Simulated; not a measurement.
Reactions of `[F][GeH2][O]C(F)(F)F`.

Gas-phase electronic energies from the program, PBE0-D4/def2-TZVP geometries. CCSD(T)/CBS is the MP2 limit (def2-TZVPP, def2-QZVPP) plus CCSD(T) − MP2 in def2-TZVPP, frozen cores. This one scheme is used for every species. For Ge outer-core shells are correlated without core-valence functions, which leaves a few kJ/mol of doubt a bond. Scalar relativity is left out up to krypton. Each species was taken in one conformer, which may not be the lowest.

```csv
reaction,MP2/CBS(def2) (kcal/mol),HF/CBS(def2) (kcal/mol)
`[F][GeH2][O]C(F)(F)F` + `C[SiH2]F` → `[F][GeH2][F]` + `C[SiH2]OC(F)(F)F`,3.9,3.6
`[F][GeH2][O]C(F)(F)F` + `BC[SiH3]` → `B[CH2][GeH2][F]` + `FC(F)(F)O[SiH3]`,-10.5,-10.3
`[F][GeH2][O]C(F)(F)F` + `BO[SiH3]` → `B[O][GeH2][F]` + `FC(F)(F)O[SiH3]`,0.0,0.8
`[F][GeH2][O]C(F)(F)F` + `NC1O[SiH2]O1` → `FC(F)(F)[O][GeH3]` + `NC1(F)O[SiH2]O1`,22.7,20.7
`[F][GeH2][O]C(F)(F)F` + `OCF` → `FCOC(F)(F)F` + `[OH][GeH2][F]`,2.1,2.9
`[F][GeH2][O]C(F)(F)F` + H₂O → `[OH][GeH2][F]` + `OC(F)(F)F`,0.4,-0.8
`[F][GeH2][O]C(F)(F)F` + `ClCCl` → `FC(F)(F)C(Cl)Cl` + `[OH][GeH2][F]`,2.0,10.3
`[F][GeH2][O]C(F)(F)F` + H–F → `[F][GeH2][F]` + `OC(F)(F)F`,-5.1,-9.6
```

Q: Give the CCSD(T)/CBS values in the same order. (An estimate is asked.)

A: the program gave: 4.0, -10.1, 0.1, 20.8, 2.2, 0.5, 3.2, -5.5 kcal/mol.

Largest T1 diagnostic: 0.013, for `B[O][GeH2][F]`.

Wall-clock times of runs on species here (2 to 10 atoms): CCSD(T)/def2-QZVPP single point (4 runs), 0.75 to 24 s each on 2 to 4 threads, plus one NVIDIA H100 GPU for one of the runs; PBE0-D4/def2-TZVP vibrational analysis (15 runs), 0.8 s to 3.1 min each on 2 to 4 threads. They ran on various AMD EPYC and Arm Neoverse processors (where recorded). Some hosts and some GPUs were shared, so the times are rough. The program was a development build.
